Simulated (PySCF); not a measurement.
Input for PySCF:
```python
from pyscf import gto, scf, dft

mol = gto.M(
    atom='''
N    -0.00000000   -0.00000000   -0.12795743
H     0.00000000    0.00000000    0.89570199
''',
    basis='6-31g**',
    spin=2,
    verbose=4,
)

mf = dft.UKS(mol)
mf.xc = 'pbe0'
mf.kernel()
mo_i, mo_e, stable_i, stable_e = mf.stability(internal=True, external=False, return_status=True, nroots=6, tol=1e-6)
print('internally stable:', stable_i, ' externally stable:', stable_e)
if not stable_i:
    umf = mf.copy()
    umf.scf_summary = {}
    umf.kernel(umf.make_rdm1(mo_i, mf.mo_occ))
```

Question: What does this run give for the Mulliken (on the basis functions themselves) charges in atom order, nuclear repulsion energy, dipole moment, <S^2>?

Answer: 
```
Item                                                                            Value
------------------------------------------------------------------  -----------------
Mulliken (on the basis functions themselves) charges in atom order  N1 -0.26, H2 0.26
nuclear repulsion energy                                                    3.6186 Eh
dipole moment                                                                  1.63 D
<S^2>                                                                           2.005
```

These values belong to the state on which the SCF converged, which isn't shown to be the lowest.
